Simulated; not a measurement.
The gradient vanishes at this geometry of C2H6AlN (point group C1).

```xyz
10

C      0.1820    -0.6636    -0.6819
C     -1.0574    -0.2380    -0.3306
N     -1.3839     0.6149     0.6865
Al     1.8607    -0.1231     0.0584
H     -1.9395    -0.6047    -0.8536
H      0.1754    -1.3879    -1.4927
H     -2.2944     1.0377     0.6985
H     -0.6528     1.1187     1.1633
H      1.8837     0.9872     1.2013
H      3.2263    -0.7409    -0.4491
```
Charge 0, spin multiplicity 1.

Question: Minimum or saddle, according to B3LYP (VWN5)/def2-TZVP, restricted?

Answer: Minimum. Harmonic wavenumbers (cm⁻¹): 153, 201, 221, 327, 459, 543 (the lowest ones). Another start of this set ends 19.0 kcal/mol lower at this level (C=C[NH][AlH2]; Cs). The multiplicity was held at 1; other spin states were not compared, and one may lie lower.
